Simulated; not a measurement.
Computed with an electronic-structure code on PBE0-D4/def2-TZVP structures; ΔE is electronic, products minus reactants. CCSD(T)/CBS is the MP2 limit (def2-TZVPP, def2-QZVPP) plus CCSD(T) − MP2 in def2-TZVPP, frozen cores. This one scheme is used for every species. DFT in def2-TZVPP. HSE06 is defined as in plane-wave codes. Triplets are unrestricted, without spin–orbit coupling. Each species was taken in one conformer, which may not be the lowest.

Consider the formal loss of a carbene: `BN[SiH2]C` → `BN[SiH3]` + `[CH2]` (triplet).

`BN[SiH2]C`:

Z-matrix (Å, degrees):
```
Si
N 1 1.750
C 1 1.864 2 111.8
H 1 1.489 2 108.3 3 -120.2
H 1 1.483 2 106.7 3 121.6
B 2 1.397 1 126.8 3 -107.1
H 2 1.011 1 116.6 3 72.0
H 3 1.093 1 110.5 2 -178.9
H 3 1.092 1 110.8 2 61.1
H 3 1.093 1 111.1 2 -59.1
H 6 1.199 2 119.8 1 179.0
H 6 1.198 2 119.0 1 -0.9
```

`BN[SiH3]`:

Cartesian coordinates in Å:
```
B 0.667 0.574 -1.286
N 0.359 0.541 0.078
Si -0.631 -0.641 0.895
H 0.225 -0.279 -2.002
H 1.364 1.449 -1.715
H 0.751 1.279 0.648
H 0.153 -1.331 1.953
H -1.096 -1.613 -0.119
H -1.792 0.020 1.549
```

`[CH2]` (triplet):

```xyz
3

C     0.090    0.181   -0.188
H    -0.730    0.566    0.397
H     0.640   -0.747   -0.209
```

```
             level  ΔE (kJ/mol)
            B97M-V        485.7
           PBE0-D4        480.9
          HSE06-D4        481.3
             BHLYP        455.2
         CAM-B3LYP        473.1
   CCSD/def2-TZVPP        458.5
CCSD(T)/def2-TZVPP        469.9
SCS-MP2/def2-QZVPP        490.8
```

What does CCSD(T)/CBS give? (Estimate.)

The program gave: +482.7 kJ/mol. The listed levels differ from it by 3.0, -1.8, -1.4, -27.5, -9.6, -24.2, -12.8, 8.1 kJ/mol.

Largest T1 diagnostic among the species: 0.012.

From BLYP to BHLYP (50 % exact exchange), in def2-TZVPP and without D4, ΔE moves by −5.4 kJ/mol. In def2-TZVPP, CCSD(T) changes the Hartree–Fock value by +139.3 kJ/mol (the triples alone add +11.4 kJ/mol) and MP2 changes it by +153.9 kJ/mol.

CCSD(T)/CBS has its own doubt, a few kJ/mol and more with outer-core shells, so smaller differences from it don't rank the levels.

Wall-clock times of runs on species here (3 to 12 atoms): PBE0-D4/def2-TZVPP single point (3 runs), 0.5 to 5 s each on 2 to 4 threads; CCSD(T)/def2-TZVPP single point (3 runs), 1 to 13 s each on 2 to 4 threads, plus one NVIDIA H100 GPU for one of the runs; PBE0-D4/def2-TZVP relaxation (3 runs), 2.4 to 37 s each on 2 to 4 threads; PBE0-D4/def2-TZVP vibrational analysis (3 runs), 1.9 s to 3.8 min each on 2 to 4 threads. They ran on AMD EPYC 7R13 or Arm Neoverse V2 (where recorded). Some hosts and some GPUs were shared with other jobs. The program was a development build.
